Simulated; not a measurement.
The numbers below are computed, except where a source is named.
Excited configurations of the polonium ion Po+: one electron is placed in a higher orbital outside [Hg] 6p2. The ground configuration is [Hg] 6p3. Level of theory: Dirac Kohn-Sham, PBE, spin-unpolarised, spherical densities, point nucleus; open shells are shared between the two j in proportion to 2j + 1 (a radial shooting solver on a logarithmic mesh with Libxc functionals). Excitation = E - E(ground); binding = E(ion) - E, where the ion is the core of charge +2; n* = 2/sqrt(2 binding) in atomic units, and the quantum defect is n - n*. Eigenvalue and <r> are those of j = l + 1/2.

outer orbital  excitation (eV)  binding (eV)     n*  quantum defect  eigenvalue (eV)  <r> (bohr)
5f                      13.429         3.768  3.800           1.200           -2.494       7.592
6d                      10.148         7.049  2.779           3.221           -4.682       4.633
6f                      14.527         2.670  4.515           1.485           -1.937       12.67
7s                       8.557         8.640  2.510           4.490           -6.650       4.983
7p                      10.889         6.309  2.937           4.063           -4.696       6.505
7d                      13.297         3.900  3.735           3.265           -2.960       9.582
7f                      15.301         1.896  5.358           1.642           -1.461       19.44

The Delta-SCF ionisation energy is 17.197 eV (NIST Atomic Spectra Database: 19 eV, semi-empirical). Self-interaction in the functional shifts the binding energies and quantum defects, so they are the method's values and not measured ones. Spin polarisation and multiplet splitting are left out, so open shells lie too high by an amount that depends on their filling. Sharing an open shell by 2j + 1 raises it above the true ground level by a part of the spin-orbit splitting, which enters the differences from NIST.

Beside tabulated values, note that spin-unpolarised runs miss the spin-polarisation part of the exchange energy of open shells.

Cost: 9 timed runs behind this took 0.12 to 0.18 s of wall time each (median 0.14 s), on one thread (processor not recorded).
